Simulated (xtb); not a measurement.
Intended: H3O2 (SMILES O[OH2+]), charge +1, singlet, geometry from GFN2-xTB, atoms displaced at random by about 0.06 Å a coordinate, GFN2-xTB (xtb).

Here is a job for xtb.
```
$ xtb mol.xyz --gfn 2 --chrg 1 --uhf 0 --ohess --iterations 3 --json

# file mol.xyz
5

O      0.10648190     0.56167594    -0.22816262
O     -0.10288367    -0.57883631     0.39202297
H      1.02897897     0.78537092    -0.02562206
H     -0.37377289    -1.28875733    -0.36481274
H     -0.41246887     1.30274020     0.17942183
```

Output, abridged:

```
          :  accuracy                    1.0000000          :
          :  -> integral cutoff          0.2500000E+02      :
          :  -> integral neglect         0.1000000E-07      :
          :  -> SCF convergence          0.1000000E-05 Eh   :
          :  -> wf. convergence          0.1000000E-03 e    :
          :  Broyden damping             0.4000000          :
          :  net charge                          1          :
          :  unpaired electrons                  0          :
          ...................................................

 iter      E             dE          RMSdq      gap      omega  full diag
   1     -9.0574995 -0.905750E+01  0.551E+00   10.83       0.0  T
   2     -9.0715455 -0.140460E-01  0.312E+00   10.27       1.0  T
   3     -9.0732500 -0.170446E-02  0.898E-01    9.91       1.0  T

   *** convergence criteria cannot be satisfied within 3 iterations ***

         #    Occupation            Energy/Eh            Energy/eV
      -------------------------------------------------------------
         1        2.0000           -1.0743764             -29.2353
         2        2.0000           -1.0115143             -27.5247
         3        2.0000           -0.9603339             -26.1320
         4        2.0000           -0.9304522             -25.3189
         5        2.0000           -0.8923719             -24.2827
         6        2.0000           -0.7706225             -20.9697
         7        2.0000           -0.7263095             -19.7639 (HOMO)
         8                         -0.3620911              -9.8530 (LUMO)
ERROR STOP

Error termination. Backtrace:
         9                         -0.2576400              -7.0107
        10                         -0.2086342              -5.6772
        11                         -0.1088302              -2.9614
      -------------------------------------------------------------
                  HL-Gap            0.3642183 Eh            9.9109 eV
             Fermi-level           -0.5442003 Eh          -14.8084 eV

########################################################################
[ERROR] Program stopped due to fatal error
-3- Single point calculation terminated
-2- xtb_calculator_singlepoint: Electronic structure method terminated
-1- scf: Self consistent charge iterator did not converge
########################################################################

abnormal termination of xtb
```

### Question
What went wrong, and how is it mended?

### Answer
--iterations 3 is too few SCF cycles. The run doesn't converge: `-1- scf: Self consistent charge iterator did not converge`. Mend: leave the default.
```diff
-$ xtb mol.xyz --gfn 2 --chrg 1 --uhf 0 --ohess --iterations 3 --json
+$ xtb mol.xyz --gfn 2 --chrg 1 --uhf 0 --ohess --json
```
The mended run converges to -9.05020 Eh.
